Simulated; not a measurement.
The gradient vanishes at this geometry of H8Si4 (point group D4h).

```xyz
12

Si     0.4198     0.1412     1.6126
Si     1.5583     0.4132    -0.4419
Si    -0.4198    -0.1412    -1.6126
Si    -1.5583    -0.4132     0.4419
H      0.9533    -0.9530     2.4707
H      0.3227     1.3820     2.4305
H      2.6833    -0.5399    -0.6513
H      2.0526     1.7957    -0.6916
H     -0.3227    -1.3820    -2.4305
H     -0.9533     0.9530    -2.4707
H     -2.0526    -1.7957     0.6916
H     -2.6833     0.5399     0.6513
```
Charge 0, spin multiplicity 1.

**Question.** Minimum or saddle, according to PBE0-D3(BJ)/def2-TZVP, restricted as run?

**Answer.** First-order saddle, 74i cm⁻¹. Modes (cm⁻¹): 74i, 236, 252, 253, 299, 414, 414, 421, 428, 455, 486, 557, 654, 654, 666, 703, 717, 717, 898, 898, 907, 924, 2198, 2200, 2200, 2208, 2209, 2215, 2216, 2223. The imaginary mode puckers the ring and moves mainly the eight H atoms, all equally. Stepping along it and relaxing lowers the energy by 0.071 eV: the bonds are kept (that point against this one: another conformation, Si–Si–Si–Si torsions 27° against 0°), and the point group is then D2d (minimum). The finite-difference Hessian keeps the D3 coordination weights fixed.
